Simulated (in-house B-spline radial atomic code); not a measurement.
# Binding energies in the rutherfordium ion Rf²⁺

NIST's tabulated ground configuration is [Rn] 5f14 7s2; each binding energy is the energy of the ion with one electron taken from that subshell, relaxed, less that of the parent. Level of theory: Dirac-Hartree-Fock, average of configuration, Fermi nucleus of rms radius 5.95324 fm; calculated with an all-electron radial atomic-structure program (B-spline basis). Energies include first-order Breit, QED and recoil terms.

```csv
subshell,X-ray name,binding energy (eV),-ε (eV),relaxation (eV)
1s,K,156825,158089.6,119.9
2s,L1,31002.6,31246.1,72.2
2p3/2,L3,22897.2,23055.5,70.0
3s,M1,8217.8,8297.9,42.6
3p1/2,M2,7756.8,7839.1,44.6
3p3/2,M3,6056.7,6114.5,39.5
3d3/2,M4,5354.1,5411.4,43.8
3d5/2,M5,5041.4,5093.1,42.2
4s,N1,2295,2326.7,21.9
4p1/2,N2,2078.2,2109.9,22.2
4p3/2,N3,1605,1628.5,19.5
4d3/2,N4,1267.9,1290.3,20.1
4d5/2,N5,1185.9,1206.6,19.3
4f5/2,N6,740.9,761.6,20.7
4f7/2,N7,718.2,738.1,20.3
5p1/2,O2,479,490.9,9.6
5p3/2,O3,354.7,363.4,7.9
5d3/2,O4,217.8,225.2,7.0
5d5/2,O5,199.3,206.0,6.6
6s,P1,107.1,109.9,2.3
6p1/2,P2,75.19,77.65,2.09
6p3/2,P3,53.2,54.59,1.32
5f5/2,-,43.73,48.03,4.48
5f7/2,-,40.84,44.81,4.22
7s,-,22.14,22.36,0.17
```

Relaxation = -ε minus the binding energy without Breit, QED and recoil terms.

Emission lines follow as differences of binding energies, with λ = 12398.42 eV·Å / E:

```
 line          holes  energy (eV)  wavelength (Å)
 K-L3     1s → 2p3/2     133927.9        0.092575
 K-M3     1s → 3p3/2     150768.4        0.082235
L3-M5  2p3/2 → 3d5/2      17855.8         0.69436
L1-M3     2s → 3p3/2      24945.9         0.49701
L3-M1     2p3/2 → 3s      14679.4         0.84461
M5-N7  3d5/2 → 4f7/2       4323.2          2.8679
M4-N6  3d3/2 → 4f5/2       4613.2          2.6876
```

(1) What screening constant σ does Moseley's law, E = (3/4)·13.6057 eV·(Z - σ)², need for K-L3?

Moseley's non-relativistic formula needs a falling, then negative, screening constant for heavy elements, because relativity binds the 1s electron more strongly than the formula allows.

(2) What does it cost to remove both a 2s and a 5f7/2 electron?

(3) What does it cost to remove two 3d5/2 electrons?

(4) What does it cost to remove both a 1s and a 5d5/2 electron?

Results:

(1) σ = -10.56.

(2) 31064 eV, which is 20.23 eV more than the two single binding energies together.

(3) 10198 eV, which is 114.8 eV more than the two single binding energies together.

(4) 157050 eV, which is 25.74 eV more than the two single binding energies together.

Run times: 41 timed runs behind this took 1.9 to 2.3 s of wall time each (median 1.9 s), on one thread (processor not recorded).
